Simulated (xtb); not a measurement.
xtb input:

```bash
xtb mol.xyz --gfn 2 --sp --chrg -1 --uhf 1
```
mol.xyz:
```
3

Sn     0.01114602    -0.00128202     0.95658782
Br     0.97803194     1.68007376    -0.69251525
Br    -0.99395483    -1.67824230    -0.67403877
```

Problem. Predict the final energy.

Solution. -10.62533 Eh (GFN2-xTB).
